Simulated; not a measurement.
The numbers below are computed, except where a source is named.
Trend from Tl to U: ionisation energy by Delta-SCF between NIST ground configurations, and size. Level of theory: scalar-relativistic Kohn-Sham, r2SCAN, spin-polarised, spherical densities, finite nucleus; open shells are filled with parallel spins first (spin-orbit coupling, left out, can overturn this in heavy ions); meta-GGA in the generalised Kohn-Sham scheme; Fermi nuclear charge, rms radius of each element as measured or else 0.836 A^(1/3) + 0.57 fm (a radial shooting solver on a logarithmic mesh with Libxc functionals).

species     configuration  configuration of the ion  IE (eV)  NIST (eV)       kind  -e(HOMO) (eV)  outermost  <r> outermost (bohr)  r at 0.001 e/bohr^3 (bohr)
Tl               [Hg] 6p1                      [Hg]    5.206      6.108       exp.     2.672 (6p)         6p                  3.72                        4.59
Pb               [Hg] 6p2                  [Hg] 6p1    7.183      7.417       exp.     4.184 (6p)         6p                  3.28                        4.73
Bi               [Hg] 6p3                  [Hg] 6p2    8.881      7.286       exp.     5.539 (6p)         6p                  2.98                        4.73
Po               [Hg] 6p4                  [Hg] 6p3    7.886      8.418       exp.     4.817 (6p)         6p                  2.85                        4.71
At               [Hg] 6p5                  [Hg] 6p4   10.008      9.318       exp.     6.511 (6p)         6p                  2.63                        4.64
Rn                   [Rn]                  [Hg] 6p5   11.867     10.749       exp.     8.047 (6p)         6p                  2.47                        4.55
Fr               [Rn] 7s1                      [Rn]    3.950      4.073       exp.     2.434 (7s)         7s                  5.49                        4.92
Ra               [Rn] 7s2                  [Rn] 7s1    5.001      5.278       exp.     3.325 (7s)         7s                  4.82                        5.55
Ac           [Rn] 6d1 7s2                  [Rn] 7s2    5.144      5.380       exp.     2.433 (6d)         7s                  4.50                        5.58
Th           [Rn] 6d2 7s2              [Rn] 6d1 7s2    6.595      6.307       exp.     3.568 (6d)         7s                  4.30                        5.48
Pa       [Rn] 5f2 6d1 7s2              [Rn] 5f2 7s2    5.646        5.9  semi-emp.     2.703 (5f)         7s                  4.36                        5.45
U        [Rn] 5f3 6d1 7s2              [Rn] 5f3 7s2    5.729      6.194       exp.     2.744 (6d)         7s                  4.31                        5.40

Reference values: NIST Atomic Spectra Database (exp. = measured, semi-emp. = semi-empirical, theory = theoretical value adopted there). Open shells are spherical and high-spin; term and fine-structure splittings are not resolved. Spin-orbit splitting is averaged out at the scalar-relativistic level.

Timing: 24 timed runs behind this needed 0.23 to 0.32 s of wall time each (median 0.27 s), on one thread (processor not recorded).
